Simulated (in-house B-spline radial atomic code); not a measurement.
Radial electron density of Th IX (Th8+), [Xe] 4f14 5d10 6s2 6p2. Computed with an all-electron radial atomic-structure program (B-spline basis): scalar-relativistic (X2C) HSE06, spin-polarised, spherical fractional occupations, exact exchange averaged over the configuration, Fermi nucleus of rms radius 5.7848 fm.

One-electron X2C: radii and densities carry no picture-change correction, so inner-shell <1/r> comes out high (for 1s by about 2 % at Z = 33, 5 % at 54, 10 % at 75, 30 % at 118) and <r> low.

Columns: r (bohr), 4πr²n(r) (electrons per bohr), bar.

```
0.000222    5.541 #
0.000276    7.318 ##
0.000343    9.591 ##
0.000425    12.45 ###
0.000528    16.12 ####
0.000656    20.76 #####
0.000814    26.53 #######
 0.00101    33.66 ########
 0.00125    42.23 ###########
 0.00156    52.89 #############
 0.00193    64.82 ################
  0.0024    78.58 ####################
 0.00298    93.28 ########################
  0.0037    108.1 ###########################
  0.0046    121.6 ###############################
 0.00571    131.9 #################################
 0.00708    137.1 ###################################
  0.0088    136.1 ##################################
  0.0109    129.3 #################################
  0.0136    119.4 ##############################
  0.0168    113.1 #############################
  0.0209    116.7 #############################
  0.0259    133.2 ##################################
  0.0322    157.5 ########################################
    0.04    174.5 ############################################
  0.0497    170.6 ###########################################
  0.0617    150.1 ######################################
  0.0765    137.3 ###################################
   0.095      150 ######################################
   0.118    167.6 ##########################################
   0.146    153.1 #######################################
   0.182    113.8 #############################
   0.226    101.2 ##########################
    0.28    116.9 #############################
   0.348    110.8 ############################
   0.432    73.33 ##################
   0.537    44.31 ###########
   0.666     36.5 #########
   0.827     30.1 ########
    1.03    18.79 #####
    1.27    10.31 ###
    1.58    5.383 #
    1.97    2.267 #
    2.44   0.6119 
    3.03  0.08464 
    3.76 0.005129 
    4.67 0.0001115 
     5.8 6.054e-07
```

On this grid the curve has 4 maxima, near 0.00708, 0.04, 0.118, 0.28 bohr.

The 6p up radial function P(r) = rR(r), positive near the nucleus:

```csv
r (bohr),P
0.000425,0.001082
0.000656,0.001932
0.00101,0.003489
0.00156,0.006425
0.0024,0.01189
0.0037,0.0221
0.00571,0.04062
0.0088,0.07194
0.0136,0.119
0.0209,0.1713
0.0322,0.1893
0.0497,0.09625
0.0765,-0.1277
0.118,-0.2545
0.182,0.04976
0.28,0.3631
0.432,-0.1258
0.666,-0.527
1.03,0.3097
1.58,0.9573
2.44,0.4605
3.76,0.04753
```

The run behind this needed 2.7 s of wall time on one thread (processor not recorded).
